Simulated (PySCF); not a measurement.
## Simulated absorption spectrum

Compound: C5H6O2.
SMILES: `c1cc(CO)oc1`

Level of theory: PySCF 2.14.0, density-fitted response routines, TDDFT wB97X-D/def2-SVPD, vertical, gas phase, core orbitals frozen in the response. Isolated species at its GFN2-xTB geometry (one conformer only). Torsions of this conformer, `[OH:1][CH2:2][c:3]1[cH:4][cH:5][cH:6][o:7]1`: O1–C2–C3–C4 -114°, H–O1–C2–C3 -55°.

Computed states:

```tsv
state	E (eV)	f
S1	6.12	0.240
S2	6.73	0.0046
S3	7.02	0.0013
S4	7.25	0.0030
S5	7.49	0.046
S6	7.62	0.011
S7	8.00	0.0041
S8	8.04	0.0075
```

Each state is given a Gaussian of 0.5 eV full width at half maximum, with ε(max) = 2.175×10⁸ f / Δν̃ (Δν̃ the width in cm⁻¹). The cross-section is σ = 3.8235×10⁻²¹ ε cm², given in Mb (10⁻¹⁸ cm²). The width is an assumption, not a result. The curve ends short of the highest state used, and states not computed would add to its high-energy end.

(1) Give the broadened spectrum and its maxima.

(2) Coming from long wavelengths, where does ε first pass 100 L mol⁻¹ cm⁻¹?

(3) On this curve, what absorbance would a 10⁻⁵ mol/L sample give at 193 nm over a 1 cm path?

## Answers

(1) 
(E (eV), σ (Mb)): (5.37, 0.10), (5.43, 0.27), (5.48, 0.56), (5.54, 1.24), (5.60, 2.57), (5.66, 4.92), (5.72, 8.67), (5.78, 14.12), (5.84, 21.24), (5.90, 29.48), (5.96, 37.78), (6.02, 44.70), (6.08, 48.83), (6.14, 49.26), (6.20, 45.89), (6.25, 40.72), (6.31, 32.83), (6.37, 24.50), (6.43, 17.00), (6.49, 11.05), (6.55, 6.84), (6.61, 4.18), (6.67, 2.65), (6.73, 1.86), (6.79, 1.48), (6.85, 1.33), (6.91, 1.34), (6.96, 1.46), (7.02, 1.81), (7.08, 2.45), (7.14, 3.45), (7.20, 4.82), (7.26, 6.52), (7.32, 8.35), (7.38, 10.05), (7.44, 11.33)

Maxima: 203 nm (6.12 eV), ε about 13000, made up of S1 (100%) (ε in L mol⁻¹ cm⁻¹; maxima over ε = 5, shares over 10%). At its high-energy end, 7.44 eV, the curve is still rising (ε about 3000, from S5 and S6).

(2) At about 227 nm (5.45 eV), 0.66 eV below S1.

(3) 193 nm is 6.424 eV, where ε is about 4600 L mol⁻¹ cm⁻¹, so A = ε c l ≈ 0.046 (Beer–Lambert, with the gas-phase spectrum and the assumed width).

The TDDFT wB97X-D/def2-SVPD run behind this (13 atoms in its input) took 31 s of wall time on one thread (processor not recorded).
